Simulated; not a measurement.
The numbers below are computed, except where a source is named.
Gd8+, 56 electrons, occupied as [Kr] 4d10 4f6 5s2 5p2 (the NIST ground configuration).

Code: a radial shooting solver on a logarithmic mesh with Libxc functionals. Model: Dirac Kohn-Sham, PBE, spin-unpolarised, spherical densities, finite nucleus; open shells are shared between the two j in proportion to 2j + 1; Fermi nuclear charge, rms radius 5.1569 fm.

Energy parts (Ry):
part                       energy
total                 -22523.8201
kinetic                24560.7878
electron-nucleus      -54840.2080
Hartree                 8247.1219
exchange-correlation    -491.5219

Orbitals (lengths in bohr, moments of r in powers of bohr):
orbital,occ.,eigenvalue (Ry),<r>
1s1/2,2,-3686.986,0.02191
2s1/2,2,-615.8618,0.09275
2p1/2,2,-585.2880,0.07746
2p3/2,4,-534.1386,0.08430
3s1/2,2,-143.3594,0.2439
3p1/2,2,-130.0994,0.2336
3p3/2,4,-119.6035,0.2466
3d3/2,4,-96.69397,0.2187
3d5/2,6,-94.40688,0.2227
4s1/2,2,-35.77348,0.5515
4p1/2,2,-30.59961,0.5629
4p3/2,4,-28.24768,0.5917
4d3/2,4,-19.70369,0.6240
4d5/2,6,-19.27408,0.6338
5s1/2,2,-11.39143,1.227
5p1/2,0.666667,-9.75217,1.314
5p3/2,1.33333,-9.29674,1.371
4f5/2,2.57143,-9.08027,0.7502
4f7/2,3.42857,-9.01521,0.7562
5d3/2,0,-6.82153,1.608
5d5/2,0,-6.75015,1.625
6s1/2,0,-5.48505,2.319

The highest occupied level is 4f7/2 at -122.66 eV. Summed over all electrons, <r^2> = 20.37 bohr^2, which gives a Langevin (diamagnetic) susceptibility term of -16.1 x 10^-6 cm^3/mol. The electron density at the nucleus is 6.286e+05 e/bohr^3. For comparison, the ionisation energy in NIST's Atomic Spectra Database is 144 eV (theoretical). In exact Kohn-Sham theory the highest level is minus the ionisation energy, but local and semilocal functionals leave it too shallow, through self-interaction and a potential that decays too fast; potentials with the right tail come closer.

Beside tabulated values, note that spin-unpolarised runs miss the spin-polarisation part of the exchange energy of open shells.

Run time: the calculation behind this took 0.15 s on one thread (processor not recorded).
